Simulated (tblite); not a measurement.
Species: CH5O2Si (doublet state).
Cartesian coordinates in Å at the GFN2-xTB level; atoms count from 1:
```xyz
9
CH5O2Si angstrom
C     -1.173   -0.331    0.173
Si     0.770   -0.179   -0.334
O      1.490   -1.367    0.293
O      1.091    1.370    0.069
H     -1.555   -1.213   -0.312
H     -1.157   -0.434    1.245
H     -1.660    0.574   -0.150
H      0.491    0.006   -1.764
H      1.715    1.580    0.756
```

Computed values, GFN2-xTB/tblite, gas phase, harmonic and unscaled. The method is semi-empirical: single wavenumbers can be off by several per cent or more. Modes of hydrogen on silicon can be 10 to 20 % off. One conformer, not necessarily the lowest. Open shells enter through the occupations alone, without spin polarisation, and single modes of such species can be off by tens of per cent.

Harmonic wavenumbers (cm⁻¹): 116.6, 142.8, 205.7, 276.0, 328.5, 466.7, 587.6, 668.9, 735.4, 744.0, 786.9, 857.9, 1158.9, 1283.0, 1409.4, 1422.8, 2157.6, 3092.3, 3135.5, 3142.7, 3689.8.

A = 6695, B = 6326, C = 3738 MHz; mass 77.006 u (most abundant isotopes); point group C1, symmetry number 1; spin multiplicity 2.

Question: Zero-point energy?

Answer: ½Σν̃ = 13204 cm⁻¹ = 37.75 kcal/mol.

Question: Give the ideal-gas entropy at 273.15 K and 1 bar in the rigid-rotor, harmonic-oscillator model (classical rotation).

Answer: Translation 38.53, rotation 24.86, vibration 12.09, spin (R ln 2) 1.38: S = 76.9 cal/(mol K).

Question: And Cp and H(273.15 K) − H(0)?

Answer: Cp = 22.44 cal/(mol K), of which vibrations give 14.49 (their classical limit is 21 R = 41.7); H(273.15 K) − H(0) = 4.10 kcal/mol without the zero-point energy, 1.93 from vibrations.

Question: Which modes carry the vibrational entropy at 273.15 K?

Answer: 116.6 cm⁻¹: 2.99; 142.8 cm⁻¹: 2.60; 205.7 cm⁻¹: 1.92; 276.0 cm⁻¹: 1.41; 328.5 cm⁻¹: 1.13; 466.7 cm⁻¹: 0.63 cal/(mol K); the other 15 give 1.41 together.

Question: Blend soft modes into free rotors: weight 1/[1 + (100 cm⁻¹/ν̃)⁴] for the oscillator and the rest for a rotor with moment μB/(μ + B), μ = h/(8π²ν), B = 10⁻⁴⁴ kg m². What vibrational entropy results?

Answer: 11.95 cal/(mol K) in place of 12.09, which changes −T·S at 273.15 K by +0.04 kcal/mol.

Question: How do the functions run with temperature in this model?

Answer: 
```
 T (K)  S (cal/(mol K))  Cp (cal/(mol K))  H − H(0) (kcal/mol)  G − H(0) (kcal/mol)  ln q(vib)
    50             51.8               9.6                 0.42                -2.17       0.06
   100             59.6              13.1                 0.99                -4.97       0.43
298.15             78.9              23.6                 4.68               -18.84       2.86
373.15             84.5              26.6                 6.56               -24.97       3.83
   500             92.9              30.5                10.20               -36.23       5.46
   750            106.3              35.7                18.53               -61.20       8.43
  1000            117.1              39.1                27.91               -89.17      11.09
```

q(vib) and H(0) count from the zero-point level.

Question: What must be added to the electronic energy to get the Gibbs energy at 273.15 K and 1 bar?

Answer: ZPE + [H(273.15 K) − H(0)] − T·S = 37.75 + 4.10 − 21.00 = 20.85 kcal/mol.

Hindered rotation and anharmonicity are outside this model. Other conformers, if any are populated, would add a mixing term that is left out. The structure is chiral; the term R ln 2 for an equal mix with its mirror image is left out.

On Arm Neoverse V2, one thread, no GPU (shared host), this took 0.12 s wall. The figure is for the frequency step alone.
